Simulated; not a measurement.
Species: Lv100+. Configuration: [Ne] 3s2 3p4 (not the ground configuration). All-electron calculation, Dirac Kohn-Sham, PBE, spin-unpolarised, spherical densities, point nucleus; open shells fill j = l - 1/2 first. Program: a radial shooting solver on a logarithmic mesh with Libxc functionals.

Normalised radial functions P(r) = r R(r) (large component), r in bohr:

r,3s1/2,3p3/2
0.0008225,1.1826,0.0214
0.001021,1.2783,0.0313
0.001257,1.3652,0.0450
0.00156,1.4438,0.0653
0.001936,1.5021,0.0945
0.002384,1.5287,0.1341
0.002958,1.5118,0.1916
0.003672,1.4332,0.2714
0.004521,1.2817,0.3758
0.00561,1.0276,0.5200
0.006963,0.6610,0.7077
0.008573,0.1977,0.9332
0.01064,-0.3824,1.2112
0.01321,-1.0173,1.5181
0.01626,-1.5985,1.8064
0.02018,-2.0418,2.0351
0.02504,-2.1585,2.0964
0.03083,-1.8152,1.8883
0.03827,-0.9107,1.2944
0.0475,0.4615,0.2870
0.05848,1.9329,-0.9648
0.07258,3.1486,-2.2646
0.09007,3.6027,-3.1479
0.1109,3.1882,-3.2858
0.1376,2.1701,-2.6735
0.1708,1.1055,-1.6617
0.2103,0.4195,-0.7855
0.261,0.1030,-0.2515
0.324,0.0154,-0.0516

3s1/2: eigenvalue -21396 eV, 2 radial nodes at r = 0.00926, 0.0444 bohr, <r> = 0.0945 bohr, 90 % of the charge inside 0.141 bohr. 3p3/2: eigenvalue -17186.6 eV, 1 radial node at r = 0.0500 bohr, <r> = 0.109 bohr, 90 % of the charge inside 0.162 bohr.

Time and hardware: the run behind this needed 0.05 s of wall time on one thread (processor not recorded).
